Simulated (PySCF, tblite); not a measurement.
Isomers of C7H10F2O, one GFN2-xTB conformer each. Single-point energies are computed at PBE0/pcSseg-1 (PySCF, gas phase, no added dispersion term), electronic only.

```json
{"SMILES": "C[C@@H](F)[C@H]1C=C[C@@H](CF)O1", "GFN2-xTB relative energy (kJ/mol)": "101.5"}
{"SMILES": "CC1=C[C@@H](CF)O[C@H]1CF", "GFN2-xTB relative energy (kJ/mol)": "89.1"}
{"SMILES": "C[C@]12O[C@H](C[C@H]1F)C[C@@H]2F", "GFN2-xTB relative energy (kJ/mol)": "0.0"}
{"SMILES": "C[C@@H]1C[C@]12[C@@H](F)CO[C@@H]2F", "GFN2-xTB relative energy (kJ/mol)": "57.8"}
{"SMILES": "FC[C@@H]1CC=C[C@@H](CF)O1", "GFN2-xTB relative energy (kJ/mol)": "104.4"}
```

Conformers: `[CH3:1][C@@H:2]([F:3])[C@H:4]1[CH:5]=[CH:6][C@@H:7]([CH2:8][F:9])[O:10]1` with C1–C2–C4–C5 -172°, C6–C7–C8–F9 -73°; `[CH3:1][C:2]1=[CH:3][C@@H:4]([CH2:5][F:6])[O:7][C@H:8]1[CH2:9][F:10]` with C3–C4–C5–F6 46°, O7–C8–C9–F10 -165°, C2–C3–C4–C5 -114°, C3–C4–O7–C8 -13°, C4–O7–C8–C9 -108°, C1–C2–C8–O7 173°; `[CH3:1][C@@H:2]1[CH2:3][C@:4]12[C@@H:5]([F:6])[CH2:7][O:8][C@@H:9]2[F:10]` with C1–C2–C3–C4 -110°, C2–C3–C4–C5 113°, C3–C4–C5–F6 22°, C4–C5–C7–O8 -16°; `[F:1][CH2:2][C@@H:3]1[CH2:4][CH:5]=[CH:6][C@@H:7]([CH2:8][F:9])[O:10]1` with F1–C2–C3–C4 -62°, C6–C7–C8–F9 49°, C2–C3–C4–C5 -168°, C3–C4–C5–C6 20°, C5–C6–C7–C8 -118°, C6–C7–O10–C3 -41°.

**Question.** What does PBE0/pcSseg-1 give for the same structures?

**Answer.** 
```csv
SMILES,PBE0/pcSseg-1 E (Eh),PBE0/pcSseg-1 (kJ/mol),GFN2-xTB (kJ/mol),point group
C[C@]12O[C@H](C[C@H]1F)C[C@@H]2F,-547.01478,0.0,0.0,Cs
C[C@@H]1C[C@]12[C@@H](F)CO[C@@H]2F,-546.99686,47.1,57.8,C1
CC1=C[C@@H](CF)O[C@H]1CF,-546.98914,67.3,89.1,C1
C[C@@H](F)[C@H]1C=C[C@@H](CF)O1,-546.98889,68.0,101.5,C1
FC[C@@H]1CC=C[C@@H](CF)O1,-546.98524,77.6,104.4,C1
```

Both levels put the same isomer lowest; measured from each level's own lowest isomer, the values differ by up to 33.5 kJ/mol (C[C@@H](F)[C@H]1C=C[C@@H](CF)O1: 101.5 against 68.0). As drawn, the highest has a C=C bond outside aromatic rings, which the lowest lacks. Neighbours about 10 kJ/mol apart or less (CC1=C[C@@H](CF)O[C@H]1CF and C[C@@H](F)[C@H]1C=C[C@@H](CF)O1; C[C@@H](F)[C@H]1C=C[C@@H](CF)O1 and FC[C@@H]1CC=C[C@@H](CF)O1) can change places with a better method, another conformer or zero-point energy.

**Question.** Which frontier levels, dipoles and rotational constants go with these structures?

**Answer.** 
| SMILES | HOMO (eV, PBE0/pcSseg-1) | LUMO (eV) | dipole (D) | A, B, C (MHz) |
| --- | --- | --- | --- | --- |
| C[C@]12O[C@H](C[C@H]1F)C[C@@H]2F | -7.80 | 1.19 | 1.92 | 1610, 1466, 1427 |
| C[C@@H]1C[C@]12[C@@H](F)CO[C@@H]2F | -8.28 | 1.37 | 1.66 | 1710, 1323, 939.5 |
| CC1=C[C@@H](CF)O[C@H]1CF | -7.03 | 0.21 | 2.42 | 1867, 1032, 879.5 |
| C[C@@H](F)[C@H]1C=C[C@@H](CF)O1 | -7.20 | -0.01 | 2.74 | 2206, 918.9, 828.3 |
| FC[C@@H]1CC=C[C@@H](CF)O1 | -7.43 | 0.24 | 2.50 | 2063, 915.1, 786.4 |

**Question.** What happens when harmonic zero-point energies from GFN2-xTB frequencies are added?

**Answer.** 
```tsv
SMILES	ZPE (kJ/mol)	electronic (kJ/mol)	with ZPE (kJ/mol)
C[C@]12O[C@H](C[C@H]1F)C[C@@H]2F	422.4	0.0	0.0
C[C@@H]1C[C@]12[C@@H](F)CO[C@@H]2F	417.5	47.1	42.1
CC1=C[C@@H](CF)O[C@H]1CF	412.6	67.3	57.5
C[C@@H](F)[C@H]1C=C[C@@H](CF)O1	412.7	68.0	58.2
FC[C@@H]1CC=C[C@@H](CF)O1	415.4	77.6	70.5
```

The zero-point energies span 9.8 kJ/mol. The order is unchanged.

**Question.** As an exercise, what shares would exp(−E/RT) give at 2000 K from these electronic energies alone (no entropy, no degeneracies)?

**Answer.** RT = 16.629 kJ/mol: C[C@]12O[C@H](C[C@H]1F)C[C@@H]2F 90.7 %, C[C@@H]1C[C@]12[C@@H](F)CO[C@@H]2F 5.4 %, CC1=C[C@@H](CF)O[C@H]1CF 1.6 %, C[C@@H](F)[C@H]1C=C[C@@H](CF)O1 1.5 %, FC[C@@H]1CC=C[C@@H](CF)O1 0.9 %.

Wall time of the runs with 20 atoms in the input: PBE0/pcSseg-1 NMR shielding in PySCF (5 runs), 27 s to 3.7 min each. They ran on one thread of AMD EPYC 9R45 or Intel Xeon at 2.5 GHz. Each time covers all that its run computed. The hosts were shared with other jobs, which can slow a run.
